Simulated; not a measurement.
The numbers below are computed, except where a source is named.
Valence configurations of the thorium ion Th+ (all share [Rn]). Code: a radial shooting solver on a logarithmic mesh with Libxc functionals. Model: Dirac Kohn-Sham, PBEsol, spin-unpolarised, spherical densities, finite nucleus; open shells are shared between the two j in proportion to 2j + 1; Fermi nuclear charge, rms radius 5.7848 fm. Energies are relative to 6d1 7s2; eigenvalues in eV.

\begin{tabular}{lrrrrrr}
valence & E (eV) & e(5f5/2) & e(5f7/2) & e(6d3/2) & e(6d5/2) & e(7p1/2) \\ \hline
5f0.5 6d0.5 7s2 & -0.508 & -9.920 & -9.285 & -9.376 & -8.787 & - \\
5f0.5 6d1 7s1.5 & -0.067 & -9.268 & -8.640 & -8.946 & -8.376 & - \\
6d1 7s2 & 0.000 & - & - & -9.921 & -9.288 & - \\
6d1.5 7s1.5 & 0.322 & - & - & -9.474 & -8.860 & - \\
5f1 6d1 7s1 & 0.598 & -7.298 & -6.717 & -8.028 & -7.515 & - \\
6d3 & 1.623 & - & - & -8.170 & -7.610 & - \\
6d0.5 7s2 7p0.5 & 1.868 & - & - & -10.840 & -10.172 & -7.251 \\
5f2 6d1 & 3.664 & -4.215 & -3.731 & -6.497 & -6.076 & - \\
7s2 7p1 & 3.927 & - & - & - & - & -7.778 \\
7s1 7p2 & 8.388 & - & - & - & - & -8.320 \\
\end{tabular}

NIST lists [Rn] 6d1 7s2 as the ground configuration; this level of theory puts 5f0.5 6d0.5 7s2 lower, by 0.508 eV. The energies are those of spherical spin-averaged densities, not of single terms.

Cost: 10 timed runs behind this took 0.18 to 0.23 s of wall time each (median 0.21 s), on one thread (processor not recorded).
